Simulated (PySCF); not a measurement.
2-ethoxyethyl acetate, C6H12O3.
Bonds: C1–C2, C2–O3, O3–C4, C4–C5, C5–O6, O6–C7, C7–C8, C7–O9 (double). Hydrogens: H10, H11, H12 on C1; H13, H14 on C2; H15, H16 on C4; H17, H18 on C5; H19, H20, H21 on C8.

The closed-shell ground state was solved at several levels (PySCF, density fitting, gas phase, non-relativistic). Isolated species at its PBE0-D3(BJ)/def2-SVP geometry (one conformer only).

```csv
level,basis functions,HOMO (eV),LUMO (eV),gap (eV),dipole (D)
PBE/pcSseg-1,213,-5.87,-0.80,5.07,2.86
PBE0/def2-SVPD,285,-7.50,0.14,7.64,3.07
```

Q: Estimate the row for PBE0/pcSseg-1, a basis of 213 functions; the other rows only guide the guess.

A: HOMO -7.43 eV, LUMO 0.30 eV, gap 7.73 eV, dipole 3.02 D.

Q: Over all these levels, which gives the widest orbital gap and which the narrowest?

A: PBE0/pcSseg-1 (global hybrid, 25 % exact exchange) has the widest, 7.73 eV, and PBE/pcSseg-1 (GGA) the narrowest, 5.07 eV. The two share the basis. From the narrowest to the widest the HOMO moves by -1.56 eV and the LUMO by +1.10 eV.

Q: How far do the dipole and the HOMO energy spread over the levels?

A: The dipole runs from 2.86 to 3.07 D (mean 2.98 D) and the HOMO from -7.50 to -5.87 eV.

Wall times with 21 atoms in the input: PBE0/pcSseg-1 NMR shielding, 36 s; PBE/pcSseg-1 NMR shielding, 53 s; TDDFT PBE0/def2-SVPD, 5.4 min. They ran on one thread (processor not recorded). This isn't a like-for-like benchmark.
